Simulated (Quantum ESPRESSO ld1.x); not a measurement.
Values are calculated unless marked as measured or tabulated.
Fm3+, configuration [Rn] 5f11.

Code: ld1.x of Quantum ESPRESSO 7.5. Model: scalar-relativistic Kohn-Sham, BLYP, spin-unpolarised, spherical densities, point nucleus.

Energy parts (hartree):
part                      energy
total                 -34733.364
kinetic                42691.822
electron-nucleus      -89529.181
Hartree                12655.311
exchange-correlation    -551.316

Orbitals (lengths in bohr, moments of r in powers of bohr; r(max) is where P^2 peaks):
orbital  occ.  eigenvalue (hartree)      <r>   <1/r>    r(max)
1s          2            -5256.4746  0.01196   145.0  0.006887
2s          2            -1016.5668  0.05020   34.17   0.04214
2p          6             -814.9951  0.04811   26.91   0.03708
3s          2             -264.0860   0.1299   12.46    0.1201
3p          6             -209.2697   0.1364   10.45    0.1253
3d         10             -168.2213   0.1247   9.593    0.1029
4s          2              -71.2181   0.2790   5.455    0.2665
4p          6              -53.4068   0.3048   4.666    0.2895
4d         10              -37.7700   0.3149   4.208    0.2919
4f         14              -21.9546   0.3047   3.869    0.2496
5s          2              -17.2114   0.5657   2.525    0.5421
5p          6              -11.5012   0.6428   2.138    0.6081
5d         10               -6.1423   0.7418   1.797    0.6776
6s          2               -3.2847    1.236   1.076     1.133
6p          6               -1.9441    1.553  0.8317     1.377
5f         11               -1.2725    1.062   1.250    0.8196

The highest occupied level is 5f at -34.628 eV. Summed over all electrons, <r^2> = 48.26 bohr^2, which gives a Langevin (diamagnetic) susceptibility term of -38.2 x 10^-6 cm^3/mol.

Cost: the calculation behind this took 1.7 s of wall time on one thread (processor not recorded).
